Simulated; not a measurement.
Input:

Input:
```yaml
crystal:
  periodic: [false, false, false]
  atoms:
    - {symbol: Sb, position_ang: [-0.00047473, 0.01416446, 0.87416758]}
    - {symbol: F, position_ang: [-1.27112640, -0.90045747, -0.28863222]}
    - {symbol: F, position_ang: [-0.18004534, 1.58083863, -0.27306246]}
    - {symbol: F, position_ang: [1.42334077, -0.60495328, -0.30585457]}
basis:
  gaussian:
    orbitals: def2-TZVP
hamiltonian:
  xc: b3lyp
  dispersion: d3bj
relax: {f_tol: 0.002, max_steps: 150}
```

Which total energy does the run end on?

-540.11332 Eh (B3LYP-D3(BJ)/def2-TZVP). The basis has 143 functions. The run takes roughly 30 core-seconds.
